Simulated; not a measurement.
`FC(I)CI` + CH₄ → `CC(I)CI` + H–F  (formal exchange of groups at a C–F bond)

Gas-phase electronic energies from the program, PBE0-D4/def2-TZVP geometries. CCSD(T)/CBS adds triple-zeta CCSD(T) − MP2 to the extrapolated MP2 energy (def2 sets, frozen cores). This one scheme is used for every species. Functionals use def2-TZVPP. HSE06 is defined as in plane-wave codes. def2 core potentials past Kr. For I outer-core shells are correlated without core-valence functions, which leaves a few kJ/mol of doubt a bond. Each species was taken in one conformer, which may not be the lowest.

| level | ΔE (kJ/mol) | difference from CCSD(T)/CBS |
| --- | --- | --- |
| r2SCAN0-D4 | -41.6 | 17.0 |
| HSE06-D4 | -44.3 | 14.3 |
| PBE | -30.1 | 28.5 |
| r2SCAN | -31.4 | 27.2 |
| r2SCAN0 | -39.5 | 19.1 |
| CAM-B3LYP | -27.3 | 31.3 |
| LC-ωPBE | -38.5 | 20.1 |
| RPA@PBE/def2-TZVPP | -48.1 | 10.5 |
| HF/def2-SVP | -27.3 | 31.3 |
| CCSD(T)/def2-SVP | -42.2 | 16.4 |
| HF/def2-TZVPP | -30.1 | 28.5 |
| MP2/def2-TZVPP | -66.7 | -8.1 |
| SCS-MP2/def2-TZVPP | -56.1 | 2.5 |
| SCS-MP2/def2-QZVPP | -59.3 | -0.7 |
| HF/CBS(def2) | -30.4 | 28.2 |
| CCSD/CBS(def2) | -56.7 | 1.9 |
| CCSD(T)/CBS | -58.6 | 0 |

Largest T1 diagnostic among the species: 0.009.

At CCSD(T), def2-SVP lies +16.4 kJ/mol from the extrapolated value and def2-TZVPP +5.1 kJ/mol. From PBE to PBE0 (25 % exact exchange), in def2-TZVPP and without D4, ΔE moves by −8.6 kJ/mol. Leaving LDA and LC-ωPBE aside and taking each functional with its dispersion term where it has one, the values, not all of them listed here, spread over 23.7 kJ/mol, from PBE-QIDH to BLYP-D4. LDA lies −9.6 kJ/mol from PBE without D4.

CCSD(T)/CBS has its own doubt, a few kJ/mol and more with outer-core shells, so smaller differences from it don't rank the levels.

Wall times of runs on species here (2 to 11 atoms): BLYP-D4/def2-TZVPP single point (4 runs), 0.15 to 3.5 s each on 2 to 4 threads, plus one NVIDIA H100 GPU for one of the runs; PBE0-D4/def2-TZVP vibrational analysis (4 runs), 1.2 s to 2.6 min each on 2 to 4 threads, plus one NVIDIA H100 GPU for one of the runs. The processor was AMD EPYC 7R13 (where recorded). Some hosts and some GPUs were shared, and the program was a development build.
